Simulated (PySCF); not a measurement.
Match the calculated data to a structure.

All candidates are C7H6F (charge +1).

* Polarisability: 83.5 au [wB97X-D/def2-SVPD]
* UV, first state: lowest singlet excitation: 3.21 eV (387 nm, f = 0.000) [TDDFT wB97X-D/def2-SVPD]
* UV, strongest line: among the 8 lowest singlet transitions: S2 at 4.02 eV (309 nm, f = 0.400) [TDDFT wB97X-D/def2-SVPD]
* Rotational structure: rotational constants A, B, C: 3.360, 1.873, 1.220 GHz [GFN2-xTB]
* Triplet: lowest triplet excitation (Tamm–Dancoff): 2.12 eV [TDA wB97X-D/def2-SVPD]

The electronic properties come from PySCF, for the isolated species, density fitting. Levels stand in brackets. Geometry: GFN2-xTB; no solvent, vibrations or thermal averaging.

Question: Which candidate is it?
A. `[CH2+]c1cccc(F)c1`
B. `C#C[C+]1CCC=C1F`
C. `[CH2+]c1ccc(F)cc1`

Answer: B. It is `C#C[C+]1CCC=C1F`. Numbering: `[CH:1]#[C:2][C+:3]1[CH2:4][CH2:5][CH:6]=[C:7]1[F:8]`. S1 is mainly HOMO−1→LUMO (weight 0.97); the largest Löwdin shares of the orbital it empties are 0.42 on the carbon bonded to C and H, 0.39 on the carbon bonded to 2 C and 0.06 on the carbon bonded to 3 C, of the orbital it fills 0.27 on the carbon bonded to 3 C, 0.23 on the carbon bonded to 2 C and H, 0.16 on the carbon bonded to C and H and 0.09 on the carbon bonded to 2 C. The optimised geometry has point group Cs and is an asymmetric top.

The others, at the same levels:
- `[CH2+]c1cccc(F)c1` fails: its computed lowest singlet excitation is 2.95 eV (421 nm, f = 0.034) (against 3.21 eV), lowest triplet excitation (Tamm–Dancoff) is 1.80 eV (against 2.12 eV) and strongest line among the 8 lowest singlet transitions is S2 at 4.69 eV (264 nm, f = 0.347) (against S2 at 4.02 eV).
- `[CH2+]c1ccc(F)cc1` fails: its computed lowest singlet excitation is 3.62 eV (343 nm, f = 0.032) (against 3.21 eV), lowest triplet excitation (Tamm–Dancoff) is 2.51 eV (against 2.12 eV) and strongest line among the 8 lowest singlet transitions is S2 at 4.76 eV (260 nm, f = 0.439) (against S2 at 4.02 eV).

Timing: 3 timed runs behind this (TDDFT wB97X-D/def2-SVPD; inputs of 14 atoms) needed 36 to 67 s of wall time each, on one thread of AMD EPYC (where recorded). Some hosts were shared with other jobs.
